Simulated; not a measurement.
Reaction (redistribution): `CCB(N)O` + `[Br][Cd][Br]` → `CCB(O)Br` + `[NH2][Cd][Br]`

Program: an electronic-structure code. Geometries: PBE0-D4/def2-TZVP. ΔE: electronic, gas phase. CCSD(T)/CBS adds triple-zeta CCSD(T) − MP2 to the extrapolated MP2 energy (def2 sets, frozen cores). Functionals use def2-TZVPP. HSE06 is defined as in plane-wave codes. def2 core potentials past Kr. For Br, Cd outer-core shells are correlated without core-valence functions, which leaves a few kJ/mol of doubt a bond. Scalar relativity is left out up to krypton. One conformer a species, not always the lowest.

`CCB(N)O`:

```xyz
13

C    -0.257    1.305    1.240
C     0.640    0.555    0.259
B    -0.122   -0.500   -0.632
N     0.425   -1.775   -0.886
O    -1.333   -0.117   -1.164
H     0.295    2.071    1.792
H    -1.081    1.795    0.718
H    -0.698    0.625    1.974
H     1.471    0.081    0.794
H     1.107    1.279   -0.423
H     0.005   -2.474   -1.474
H     1.304   -2.060   -0.494
H    -1.757   -0.784   -1.706
```

`[Br][Cd][Br]`:

```xyz
3

Br    0.012   -2.270   -0.785
Cd    0.000   -0.001    0.003
Br   -0.012    2.271    0.782
```

`CCB(O)Br`:

Cartesian coordinates in Å:
```
C -0.912 -0.146 1.129
C 0.405 -0.122 0.360
B 0.347 0.386 -1.122
O 1.090 -0.111 -2.131
Br -0.801 1.865 -1.614
H -0.762 -0.481 2.157
H -1.365 0.846 1.158
H -1.633 -0.820 0.660
H 0.875 -1.114 0.384
H 1.112 0.544 0.876
H 1.644 -0.848 -1.857
```

`[NH2][Cd][Br]`:

```xyz
5

N    -0.632   -0.845   -0.449
Cd    0.664    0.451    0.381
Br    2.345    1.843    1.397
H    -1.504   -0.878    0.067
H    -0.873   -0.571   -1.396
```

```json
{"level": "LDA (SPW92)", "ΔE (kcal/mol)": "38.5", "difference from CCSD(T)/CBS": "-2.2"}
{"level": "HSE06-D4", "ΔE (kcal/mol)": "41.6", "difference from CCSD(T)/CBS": "0.9"}
{"level": "CAM-B3LYP", "ΔE (kcal/mol)": "43.3", "difference from CCSD(T)/CBS": "2.6"}
{"level": "RPA@PBE/def2-TZVPP", "ΔE (kcal/mol)": "36.6", "difference from CCSD(T)/CBS": "-4.1"}
{"level": "CCSD/def2-TZVPP", "ΔE (kcal/mol)": "40.9", "difference from CCSD(T)/CBS": "0.2"}
{"level": "CCSD(T)/def2-TZVPP", "ΔE (kcal/mol)": "39.0", "difference from CCSD(T)/CBS": "-1.7"}
{"level": "MP2/def2-QZVPP", "ΔE (kcal/mol)": "38.3", "difference from CCSD(T)/CBS": "-2.4"}
{"level": "HF/CBS(def2)", "ΔE (kcal/mol)": "51.7", "difference from CCSD(T)/CBS": "11.0"}
{"level": "MP2/CBS(def2)", "ΔE (kcal/mol)": "39.0", "difference from CCSD(T)/CBS": "-1.7"}
{"level": "CCSD/CBS(def2)", "ΔE (kcal/mol)": "42.6", "difference from CCSD(T)/CBS": "1.9"}
{"level": "CCSD(T)/CBS", "ΔE (kcal/mol)": "40.7", "difference from CCSD(T)/CBS": "0"}
```

Task: What do rigid-rotor, harmonic-oscillator terms from PBE0-D4/def2-TZVP frequencies (298.15 K, 1 bar) make of the CCSD(T)/CBS value? (Estimate.)

Result: Computed: ΔZPE = -1.6 kcal/mol, ΔH = +39.2 kcal/mol, ΔS = 23 J/(mol·K), ΔG = +37.6 kcal/mol. Modes under 50 cm⁻¹ make the entropy rough.

Largest T1 diagnostic among the species: 0.012.

Leaving LDA and LC-ωPBE aside and taking each functional with its dispersion term where it has one, the values, not all of them listed here, spread over 8.4 kcal/mol, from revPBE-D4 to BHLYP-D4. From PBE to PBE0 (25 % exact exchange), in def2-TZVPP and without D4, ΔE moves by +3.6 kcal/mol.

CCSD(T)/CBS has its own doubt, a few kJ/mol and more with outer-core shells, so smaller differences from it don't rank the levels.

Wall times of runs on species here (3 to 13 atoms): revPBE-D4/def2-TZVPP single point (4 runs), 0.9 to 1.9 s each; LC-wPBE/def2-TZVPP single point (3 runs), 1.2 to 2.5 s each; BHLYP-D4/def2-TZVPP single point (4 runs), 1.6 to 3.2 s each; HSE06-D4/def2-TZVPP single point, 1.9 s; PBE0-D4/def2-TZVP relaxation (4 runs), 8 to 50 s each; PBE0-D4/def2-TZVP vibrational analysis (4 runs), 11 s to 2.5 min each. They ran on 4 threads of Arm Neoverse V2 (where recorded). Some hosts were shared, and the program was a development build.
